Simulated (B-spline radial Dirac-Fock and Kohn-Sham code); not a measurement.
## Radiative decay of the K hole in Cm⁶⁺

System: the Cm⁶⁺ ion, configuration [Rn] 5f4, inside a Watson sphere of charge -6 and radius 1.8 Å (a model of the Madelung potential; inside it an electron's potential energy is raised by 48.0 eV).

Input of the calculation (task.json; shells as n, l, electrons):

```json
{"items": [{
  "Z": 96,
  "q": 6,
  "cfg": [[1, 0, 2], [2, 0, 2], [2, 1, 6], [3, 0, 2], [3, 1, 6], [3, 2, 10], [4, 0, 2], [4, 1, 6], [4, 2, 10], [4, 3, 14], [5, 0, 2], [5, 1, 6], [5, 2, 10], [5, 3, 4], [6, 0, 2], [6, 1, 6]],
  "A": 247,
  "rrms": 5.8153,
  "watson": [-6, 1.8],
  "do": ["binding", "quiet", "decay"],
  "holes": ["K", "L1", "L2", "L3", "M1", "M2", "M3", "M4", "M5", "N1", "N2", "N3", "N4", "N5", "N6", "N7"]
}]}
```

Run with: `python xray_run.py task.json out`

Level of theory: one-electron (LDA, Dirac) transition rates at Dirac-Fock energies; an atomic code on a B-spline grid.

```
line  multipole  energy (eV)  width (meV)  share (%)
K-L1         M1     103696.3          171      0.159
K-L2         E1     104576.3        32500       30.1
K-L3         E1     109258.4        51000       47.3
K-M1         M1     121881.5         55.1     0.0511
K-M2         E1     122280.3         5840       5.42
K-M3         E1     123380.2        11600       10.8
K-M4         E2     124000.2          227      0.211
K-M5         E2     124215.1          253      0.235
K-N1         M1     126535.9         16.4     0.0152
K-N2         E1     126718.6         1480       1.37
K-N3         E1     127014.2         3080       2.86
K-N4         E2     127303.4         69.0     0.0641
K-N5         E2     127357.0         77.2     0.0716
K-O2         E1     127915.3          376      0.349
K-O3         E1     127988.6          783      0.727
K-O4         E2     128103.3         15.8     0.0146
K-O5         E2     128114.5         17.5     0.0163
K-P2         E1     128211.7         81.1     0.0753
K-P3         E1     128227.3          168      0.155
```

The listed lines hold 100.0 % of the radiative rate. The radiative width is 108 eV in the length form and 110 eV in the velocity form; the two differ because the transition energies are not eigenvalue differences of the potential that gave the orbitals. Kα2/Kα1 is 0.637 and Kβ/Kα is 0.290.
